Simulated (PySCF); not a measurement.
A geometry optimisation on Au(pzH)Me, `[CH3][Au]<-[n]1ccc[nH]1`.

Method: PBE0-D3(BJ)/def2-SVP geometry optimisation, gas phase, def2 core potentials past Kr (PySCF 2.14.0). Start geometry: GFN2-xTB. The input is one job of a driver script: a line of settings, then coordinates in Å.

Input:
```
{"job": {"xc": "PBE0", "basis": "def2-SVP", "d3": "d3bj", "grid": 1, "maxiter": 30, "shake": 0.03, "kind": "geom"}, "charge": 0, "multiplicity": 1}
Au     0.097480    -0.001850    -1.576210
N      0.009560     0.052080     0.540140
C      0.449330     0.941930     1.373930
C      0.385100     0.531830     2.703210
C     -0.376910    -0.699330     2.559820
N     -0.514390    -0.900480     1.267160
H      1.021500     1.832600     1.051180
H      0.610110     1.045830     3.599850
H     -0.740170    -1.344270     3.390000
H     -0.940940    -1.711710     0.848140
C      0.005030     0.039220    -3.596510
H     -0.954990     0.029790    -4.021110
H      0.461410    -0.787300    -4.062760
H      0.468460     0.927820    -4.033620
```

Output:
```
step   0  E = -401.36190412  max force = 0.057257
step   1  E = -401.36934356  max force = 0.048992
step   2  E = -401.35535380  max force = 0.081217
step   3  E = -401.37742977  max force = 0.019885
step   4  E = -401.37889776  max force = 0.033292
step   5  E = -401.38175701  max force = 0.009510
step   6  E = -401.38196202  max force = 0.002510
step   7  E = -401.38202581  max force = 0.001304
step   8  E = -401.38203575  max force = 0.000354
optimisation converged
```

Energies in Eh; «max force» is the largest Cartesian gradient component in Eh/bohr.

**Question.** Give the first gradient maximum in eV/Å.

**Answer.** With 1 Eh/bohr = 51.422 eV/Å, 2.944 eV/Å.

In short: final energy -401.38204 Eh after 8 steps; dipole 6.39 D.

On one thread of an Arm Neoverse V1, no GPU (shared host), this took 1.8 min of wall time and 0.61 GiB of memory at its peak.
Labels such as C1 count atoms from 1, the log's own numbers from 0.
